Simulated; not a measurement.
Re2+, configuration [Xe] 4f14 5d4 6d1 (not the ground configuration).

Calculated with a radial shooting solver on a logarithmic mesh with Libxc functionals: scalar-relativistic Kohn-Sham, exchange-only r2SCAN, spin-polarised, spherical densities, finite nucleus; open shells are filled with parallel spins first (spin-orbit coupling, left out, can overturn this in heavy ions); meta-GGA in the generalised Kohn-Sham scheme; Fermi nuclear charge, rms radius 5.3698 fm.

Energy parts (hartree):
part                   energy
total             -16685.4280
kinetic            18437.4308
electron-nucleus  -41245.3498
Hartree             6448.3600
exchange            -325.8689

Orbitals (lengths in bohr, moments of r in powers of bohr; <r^-3> diverges for s and p1/2):
| orbital | occ. | eigenvalue (hartree) | <r^4> | <r^-3> | <r> |
|---|---|---|---|---|---|
| 1s down | 1 | -2636.953 | 5.465e-07 | - | 0.01804 |
| 1s up | 1 | -2636.952 | 5.465e-07 | - | 0.01804 |
| 2s up | 1 | -458.8960 | 0.00008174 | - | 0.07620 |
| 2s down | 1 | -458.8827 | 0.00008174 | - | 0.07620 |
| 2p up | 3 | -400.5096 | 0.00006464 | 20810 | 0.06835 |
| 2p down | 3 | -400.4995 | 0.00006464 | 20810 | 0.06835 |
| 3s up | 1 | -107.2625 | 0.002983 | - | 0.1972 |
| 3s down | 1 | -107.2621 | 0.002983 | - | 0.1972 |
| 3p up | 3 | -89.96013 | 0.003228 | 4679 | 0.1977 |
| 3p down | 3 | -89.95874 | 0.003228 | 4679 | 0.1977 |
| 3d up | 5 | -70.30152 | 0.002500 | 595.1 | 0.1793 |
| 3d down | 5 | -70.29462 | 0.002500 | 595.0 | 0.1793 |
| 4s up | 1 | -23.28000 | 0.06947 | - | 0.4406 |
| 4s down | 1 | -23.27057 | 0.06951 | - | 0.4407 |
| 4p up | 3 | -17.57355 | 0.09251 | 1089 | 0.4683 |
| 4p down | 3 | -17.56542 | 0.09247 | 1088 | 0.4683 |
| 4d up | 5 | -10.37082 | 0.1351 | 119.4 | 0.5000 |
| 4d down | 5 | -10.36058 | 0.1344 | 119.4 | 0.4998 |
| 5s up | 1 | -4.07194 | 2.193 | - | 1.044 |
| 5s down | 1 | -3.97164 | 2.082 | - | 1.032 |
| 5p up | 3 | -2.65257 | 4.086 | 159.5 | 1.207 |
| 5p down | 3 | -2.51512 | 3.816 | 168.0 | 1.187 |
| 4f up | 7 | -2.39422 | 0.4116 | 20.86 | 0.5823 |
| 4f down | 7 | -2.37207 | 0.3789 | 21.06 | 0.5764 |
| 5d up | 4 | -1.01728 | 18.28 | 9.856 | 1.683 |
| 6s up | 0 | -0.86551 | 83.46 | - | 2.590 |
| 5d down | 0 | -0.82280 | 18.80 | 10.59 | 1.669 |
| 6p up | 0 | -0.58425 | 213.5 | 20.25 | 3.272 |
| 6d up | 1 | -0.31104 | 1076 | 1.118 | 4.946 |
| 5f up | 0 | -0.21332 | 1695 | 0.07933 | 5.370 |

The highest occupied level is 6d up at -8.464 eV. The configuration is held as typed, so some empty levels lie below it. The density falls to 0.001 e/bohr^3 at r = 4.70 bohr.

Cost: the run behind this took 0.35 s on one thread of Arm Neoverse N1. The host was shared with other jobs, which can slow a run.
